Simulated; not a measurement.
Reactions of C2H7BN2, SMILES `CC1NB1N`.

Calculated with an electronic-structure code (gas phase, PBE0-D4/def2-TZVP geometries, no zero-point term in ΔE). CCSD(T)/CBS adds triple-zeta CCSD(T) − MP2 to the extrapolated MP2 energy (def2 sets, frozen cores). This one scheme is used for every species, atoms too. DFT in def2-TZVPP. B3LYP here is the variant with VWN-RPA as its local correlation; programs differ in this. Open shells (•) are unrestricted, without spin–orbit coupling. Spin–orbit coupling would lower the free atoms: a little for B, C. Elements past krypton have def2 core potentials. For Te outer-core shells are correlated without core-valence functions, so the limit isn't a true one: a few kJ/mol of doubt a bond, and 10 to 20 or more in all where bonds break to atoms. Each species was taken in one conformer, which may not be the lowest.

```csv
reaction,ωB97X-V (kcal/mol),ωB97M-V (kcal/mol),CCSD/CBS(def2) (kcal/mol),B3LYP-D4 (kcal/mol),CCSD(T)/CBS(def2) (kcal/mol)
`CC1NB1N` + H₂ → `CC1BN1` + NH₃,16.3,16.6,15.1,17.3,15.6
`CC1NB1N` + H₂S → `CC1NB1S` + NH₃,6.4,6.7,6.4,6.6,5.5
`CC1NB1N` + `SC#C[TeH]` → `CC1NB1S` + `NC#C[TeH]`,8.4,9.3,10.2,9.7,10.3
`CC1NB1N` → `NCC1BN1`,38.3,39.1,38.7,39.8,38.4
`CC1NB1N` → `B/C=N/CN`,56.6,57.8,55.7,54.6,55.4
`CC1NB1N` → B• + 2 C• + 7 H• + 2 N•,1131.3,1134.1,1104.7,1133.5,1121.8
`CC1NB1N` + `CCC=O` → `CC1BN1` + `CC(N)C=O`,36.4,37.1,36.8,38.1,36.4
```

Largest T1 diagnostic: 0.014, for B•.

Wall times of runs on species here (2 to 12 atoms): PBE0-D4/def2-TZVPP single point (12 runs), 0.05 to 6 s each; B97M-V/def2-TZVPP single point (8 runs), 0.15 to 11 s each; PBE0-D4/def2-TZVP relaxation (12 runs), 0.15 to 68 s each; CCSD(T)/def2-TZVPP single point (12 runs), 0.1 s to 4.8 min each. They ran on 2 to 4 threads of various AMD EPYC, Arm Neoverse and Intel Xeon processors (where recorded). Some hosts were shared with other jobs. The program was a development build.
